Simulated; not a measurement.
Consider the ligand exchange at the Si–Cl bond: `CC[Si]Cl` + NH₃ → `CC[Si]N` + HCl.

Computed with an electronic-structure code on PBE0-D4/def2-TZVP structures; ΔE is electronic, products minus reactants. CBS: MP2 limit from def2 TZ/QZ plus the TZ coupled-cluster correction, frozen cores. This one scheme is used for every species. Functionals use def2-TZVPP. One conformer a species, not always the lowest.

**Question.** Is it downhill or uphill in electronic energy at CCSD(T)/CBS, and by how much? (Best estimate.)

**Answer.** The calculation gave: Uphill: ΔE = +4.9 kcal/mol.

**Question.** What do these levels give: PBE-D4, B97M-V, r2SCANh-D4, r2SCAN0-D4, BHLYP-D4, revPBE, BLYP, HF/def2-SVP, MP2/def2-SVP, CCSD(T)/def2-SVP, MP2/def2-TZVPP, CCSD/def2-TZVPP? (An estimate is asked.)

**Answer.** The program gave: PBE-D4 5.6, B97M-V 5.8, r2SCANh-D4 5.0, r2SCAN0-D4 5.1, BHLYP-D4 5.3, revPBE 6.5, BLYP 5.5, HF/def2-SVP 5.5, MP2/def2-SVP 2.5, CCSD(T)/def2-SVP 2.7, MP2/def2-TZVPP 4.4, CCSD/def2-TZVPP 3.9 kcal/mol.

Largest T1 diagnostic among the species: 0.013.

Leaving LDA and LC-ωPBE aside and taking each functional with its dispersion term where it has one, the values, not all of them listed here, spread over 1.8 kcal/mol, from CAM-B3LYP-D4 to B97M-V. LDA lies −2.5 kcal/mol from PBE without D4. In def2-TZVPP, CCSD(T) changes the Hartree–Fock value by −1.8 kcal/mol (the triples alone add −0.0 kcal/mol) and MP2 changes it by −1.3 kcal/mol.

Wall times of runs on species here (2 to 11 atoms): LC-wPBE/def2-TZVPP single point, 0.75 s; BHLYP-D4/def2-TZVPP single point (4 runs), 0.25 to 5 s each; r2SCANh-D4/def2-TZVPP single point (4 runs), 0.6 to 7.5 s each; PBE0-D4/def2-TZVP vibrational analysis (4 runs), 1.5 s to 4.2 min each. They ran on 2 threads of AMD EPYC 7R13 (where recorded). Some hosts were shared, so the times are rough. The program was a development build.
